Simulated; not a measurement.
Basis sets compared for SbMe2Et (C4H11Sb). The state is a singlet with charge 0. Geometry r2SCAN-D4/def2-SVP. The program on 4 threads of Arm Neoverse V2 on a shared host; times are rough, and most runs start from earlier orbitals.

| atom | x (Å) | y (Å) | z (Å) |
| --- | --- | --- | --- |
| C1 | -1.090 | 1.632 | 0.279 |
| C2 | 0.987 | 0.153 | 2.190 |
| C3 | 0.342 | -1.049 | -0.696 |
| C4 | -0.059 | -0.976 | -2.163 |
| Sb5 | 0.957 | 0.888 | 0.137 |
| H6 | -1.466 | 1.895 | -0.721 |
| H7 | -1.115 | 2.535 | 0.907 |
| H8 | -1.739 | 0.862 | 0.723 |
| H9 | 1.874 | -0.478 | 2.347 |
| H10 | 0.080 | -0.436 | 2.393 |
| H11 | 1.033 | 1.001 | 2.889 |
| H12 | -0.488 | -1.413 | -0.066 |
| H13 | 1.189 | -1.741 | -0.549 |
| H14 | -0.366 | -1.962 | -2.551 |
| H15 | -0.909 | -0.290 | -2.322 |
| H16 | 0.770 | -0.620 | -2.797 |

In the def2 sets Sb takes a core potential; there is no spin–orbit coupling.

Binding counts from free atoms (C triplet, Sb quartet, H doublet) in the same basis, without a counterpoise term.

```json
{"level": "PBE-D4/def2-SVP", "functions": "137", "energy (Eh)": "-398.9379", "HOMO (eV)": "-5.32", "LUMO (eV)": "-0.28", "binding per atom (eV)": "3.82", "wall time": "1.4 s"}
{"level": "PBE0-D4/def2-SVP", "functions": "137", "energy (Eh)": "-398.9860", "HOMO (eV)": "-6.34", "LUMO (eV)": "0.49", "binding per atom (eV)": "3.78", "wall time": "1.9 s"}
```

Estimate the rows for PBE-D4/def2-TZVP (with forces), PBE0-D4/def2-TZVP.


```
                         level  functions  energy (Eh)  HOMO (eV)  LUMO (eV)  binding per atom (eV)  wall time
PBE-D4/def2-TZVP (with forces)        240    -399.1281      -5.44      -0.62                   3.81        3 s
             PBE0-D4/def2-TZVP        240    -399.1692      -6.41       0.13                   3.76      3.7 s
```
